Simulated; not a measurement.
Reactions of C4H10S (`CC(C)CS`).

Isolated molecules relaxed with PBE0-D4/def2-TZVP; ΔE leaves out vibrations. CBS: MP2 limit from def2 TZ/QZ plus the TZ coupled-cluster correction, frozen cores. This one scheme is used for every species. def2 core potentials past Kr. For Y outer-core shells are correlated without core-valence functions, which leaves a few kJ/mol of doubt a bond. Each species was taken in one conformer, which may not be the lowest.

Task: Order these by ΔE at CCSD(T)/CBS, lowest first. (Estimate.)
A. `CC(C)CS` + `CC(C)(C)O` → `CC(C)COC(C)(C)C` + H₂S
B. `CC(C)CS` + `[AlH3]` → `CC(C)[CH2][AlH2]` + H₂S
C. `CC(C)CS` + `O=CO` → `O=COCS` + `CCC`
D. `CC(C)CS` + `N[SiH3]` → `[SiH3]NCS` + `CCC`
E. `CC(C)CS` + `[OH][Y]([OH])[OH]` → `C[O][Y]([OH])[OH]` + `CCCS`

Result: B (-38.1 kJ/mol), A (+28.4 kJ/mol), D (+43.1 kJ/mol), C (+53.1 kJ/mol), E (+62.8 kJ/mol).

Largest T1 diagnostic: 0.016, for `O=CO`.

Wall times of runs on species here: PBE0-D4/def2-TZVP vibrational analysis (9 runs), 2.9 s to 8.3 min each. They ran on 2 to 4 threads of various AMD EPYC and Arm Neoverse processors (where recorded). Some shared hosts; development build.
